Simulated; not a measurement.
Task: The mean radii <r> (bohr) of the occupied orbitals of an atom or ion are listed with their occupations. Calculated with a radial shooting solver on a logarithmic mesh with Libxc functionals: scalar-relativistic Kohn-Sham, SCAN, spin-polarised, spherical densities, finite nucleus; meta-GGA in the generalised Kohn-Sham scheme; Fermi nuclear charge, rms radius of each element as measured or else 0.836 A^(1/3) + 0.57 fm.

orbital  occ.      <r>
1s up       1  0.01142
1s down     1  0.01142
2s up       1  0.04786
2s down     1  0.04786
2p up       3  0.04630
2p down     3  0.04630
3s up       1   0.1229
3s down     1   0.1229
3p up       3   0.1293
3p down     3   0.1293
3d up       5   0.1182
3d down     5   0.1181
4s up       1   0.2488
4s down     1   0.2489
4p up       3   0.2658
4p down     3   0.2660
4d up       5   0.2650
4d down     1   0.2651

Name the element and its charge. Open shells, if any, are filled with parallel spins first.

Result: Z = 103, lawrencium, charge +61: Lr61+ in [Kr] 4d6. The 1s radius gives Z: for a bare nucleus <r> = (2 gamma + 1)/(2Z) with gamma = sqrt(1 - (Z/c)^2), 0.01126 bohr for Z = 103, and screening makes it slightly larger (0.01142 here). The occupations add up to 42, and the charge is Z minus that.

Run time: the calculation behind this took 0.2 s of wall time on one thread (processor not recorded).
